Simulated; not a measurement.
Reactions of `O[C](F)(F)[GeH3]`.

Calculated with an electronic-structure code (gas phase, PBE0-D4/def2-TZVP geometries, no zero-point term in ΔE). CCSD(T)/CBS is the MP2 limit (def2-TZVPP, def2-QZVPP) plus CCSD(T) − MP2 in def2-TZVPP, frozen cores. This one scheme is used for every species. Functionals use def2-TZVPP. B3LYP here is the variant with VWN-RPA as its local correlation; programs differ in this. For Ge outer-core shells are correlated without core-valence functions, which leaves a few kJ/mol of doubt a bond. Scalar relativity is left out up to krypton. One conformer a species, not always the lowest.

```
                                                                             reaction  B3LYP-D4 (kcal/mol)  CCSD(T)/CBS(def2) (kcal/mol)
                            `O[C](F)(F)[GeH3]` + `N[SiH3]` → `OC(F)(F)N[SiH3]` + GeH₄                 -7.4                          -6.9
                                `O[C](F)(F)[GeH3]` + `C=N` → `C=[N][GeH3]` + `OC(F)F`                -11.8                         -11.7
`O[C](F)(F)[GeH3]` + `N[SiH2][SiH2][SiH3]` → `[SiH3][SiH2][SiH2][GeH3]` + `NC(O)(F)F`                 -2.6                          -2.9
                          `O[C](F)(F)[GeH3]` + `NB(O)F` → `NB(F)[O][GeH3]` + `OC(F)F`                -21.1                         -20.8
                                  `O[C](F)(F)[GeH3]` + `BS` → `B[S][GeH3]` + `OC(F)F`                -21.6                         -22.0
                     `O[C](F)(F)[GeH3]` + `B[SiH2]O` → `O[SiH2][BH][GeH3]` + `OC(F)F`                -12.9                         -13.7
                   `O[C](F)(F)[GeH3]` + `[NH2][GeH3]` → `[GeH3][NH][GeH3]` + `OC(F)F`                -13.3                         -14.3
                                       `O[C](F)(F)[GeH3]` + HCl → `OC(F)(F)Cl` + GeH₄                  5.1                           5.9
                          `O[C](F)(F)[GeH3]` + `CBCC` → `C[CH2][GeH3]` + `CBC(O)(F)F`                 -3.2                          -4.0
                        `O[C](F)(F)[GeH3]` + `O[SiH3]` → `[SiH3][O][GeH3]` + `OC(F)F`                -21.1                         -20.8
```

Largest T1 diagnostic: 0.015, for `BS`.

Wall times of runs on species here (2 to 14 atoms): PBE0-D4/def2-TZVPP single point (25 runs), 0.2 to 3.8 s each on 2 to 8 threads; MP2/def2-QZVPP single point (19 runs), 4.3 to 29 s each on 2 to 8 threads; CCSD(T)/def2-QZVPP single point (6 runs), 0.95 to 49 s each on 2 to 4 threads, plus one NVIDIA H100 GPU for one of the runs; CCSD(T)/def2-TZVPP single point (25 runs), 0.25 s to 5.4 min each on 2 to 8 threads. They ran on various AMD EPYC, Arm Neoverse and Intel Xeon processors (where recorded). Some hosts and some GPUs were shared, and the program was a development build.
